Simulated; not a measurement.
Reactions of `C[CH2][In]([F])[Cl]`.

Isolated molecules relaxed with PBE0-D4/def2-TZVP; ΔE leaves out vibrations. CCSD(T)/CBS is the MP2 limit (def2-TZVPP, def2-QZVPP) plus CCSD(T) − MP2 in def2-TZVPP, frozen cores. This one scheme is used for every species. def2 core potentials past Kr. For In outer-core shells are correlated without core-valence functions, which leaves a few kJ/mol of doubt a bond. Each species was taken in one conformer, which may not be the lowest.

Task: Order these by ΔE at CCSD(T)/CBS, lowest first. (Best estimate.)
A. `C[CH2][In]([F])[Cl]` + `C#CC` → `C#CCCC` + `[F][InH][Cl]`
B. `C[CH2][In]([F])[Cl]` + `N[Si]N([SiH3])[SiH3]` → `[F][In]([Cl])[N]([SiH3])[SiH3]` + `CC[Si]N`
C. `C[CH2][In]([F])[Cl]` → `[F][InH][Cl]` + `C=C`
D. `C[CH2][In]([F])[Cl]` + `CC(C)C` → `C[C](C)(C)[In]([F])[Cl]` + `CC`
E. `C[CH2][In]([F])[Cl]` + `CN1B[SiH2]1` → `CN1B[SiH]1C` + `[CH3][In]([F])[Cl]`
F. `C[CH2][In]([F])[Cl]` + H₂ → `C[CH2][InH][F]` + HCl
G. `C[CH2][In]([F])[Cl]` + HCl → `[F][In]([Cl])[Cl]` + `CC`
H. `C[CH2][In]([F])[Cl]` + H–F → `C[CH2][In]([F])[F]` + HCl

Result: G (-25.4 kcal/mol), E (-12.9 kcal/mol), D (+0.1 kcal/mol), A (+6.7 kcal/mol), H (+14.2 kcal/mol), B (+17.8 kcal/mol), F (+24.7 kcal/mol), C (+32.2 kcal/mol).

Largest T1 diagnostic: 0.015, for `[F][InH][Cl]`.

Wall times of runs on species here: PBE0-D4/def2-TZVP vibrational analysis (19 runs), 0.15 s to 4.2 min each. They ran on 2 to 4 threads of various AMD EPYC, Arm Neoverse and Intel Xeon processors (where recorded), plus one NVIDIA H100 GPU for 2 of the runs. Some shared hosts and GPUs; development build.
